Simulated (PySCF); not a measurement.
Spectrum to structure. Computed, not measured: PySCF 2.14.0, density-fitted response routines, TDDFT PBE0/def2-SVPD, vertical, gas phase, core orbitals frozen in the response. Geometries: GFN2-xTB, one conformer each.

```
state  E (eV)       f
   S1    7.34  0.0010
   S2    7.37  0.0020
   S3    7.96   0.026
   S4    8.01   0.016
   S5    8.47  0.0008
   S6    8.52   0.042
```

Orbital energies (eV): HOMO-3 -9.59, HOMO-2 -9.55, HOMO-1 -8.29, HOMO -8.24, LUMO 0.59, LUMO+1 0.87, LUMO+2 1.32.

Question: Which candidate is it?
A. `C=CCc1cc1=O`
B. `C=CC[Si](P)(P)Cl`
C. `CCC[Si](P)(P)Cl`
D. `C=COC(=O)C=C`
E. `CC(C)[C@H](C)Cl`

Answer: E. Its S1, at 7.34 eV, is the highest among the candidates; the nearest of the others has S1 at 5.91 eV. S1 is HOMO→LUMO (56%), HOMO→LUMO+1 (34%). Löwdin shares by element: HOMO chlorine 71%, carbon 15% or more; LUMO carbon 32% or more, chlorine 22% (atoms not listed hold the other 46%). At the same level the other candidates give, for their lowest levels:
- `CCC[Si](P)(P)Cl`: 5.41 eV (f 0.009); 5.93 eV (f 0.182); 6.29 eV (f 0.007); 6.39 eV (f 0.295); 6.56 eV (f 0.019); T1 4.66 eV; HOMO -7.09, LUMO -0.47 eV
- `C=CC[Si](P)(P)Cl`: 5.91 eV (f 0.083); 5.93 eV (f 0.016); 5.97 eV (f 0.017); 6.14 eV (f 0.112); 6.20 eV (f 0.083); T1 4.16 eV; HOMO -7.14, LUMO -0.40 eV
- `C=COC(=O)C=C`: 4.85 eV (f 0.000); 5.01 eV (f 0.236); 6.25 eV (f 0.338); 7.16 eV (f 0.000); 7.26 eV (f 0.049); T1 3.76 eV; HOMO -7.50, LUMO -1.79 eV
- `C=CCc1cc1=O`: 4.31 eV (f 0.001); 5.59 eV (f 0.002); 5.69 eV (f 0.033); 6.24 eV (f 0.004); 6.33 eV (f 0.020); T1 3.88 eV; HOMO -6.77, LUMO -0.85 eV

The values belong to the conformer `[CH3:1][CH:2]([CH3:3])[C@H:4]([CH3:5])[Cl:6]`: C1–C2–C4–C5 -178°.
Triplets come from the Tamm–Dancoff approximation.

Without π bonds the low states may be Rydberg-like; a valence basis with one diffuse set may place them up to an eV too high.

Run times: 5 timed runs behind this (TDDFT PBE0/def2-SVPD; inputs of 13 to 18 atoms) took 21 s to 1.8 min of wall time each (median 37 s), on one thread of various AMD EPYC, Arm Neoverse and Intel Xeon processors. The hosts were shared with other jobs.
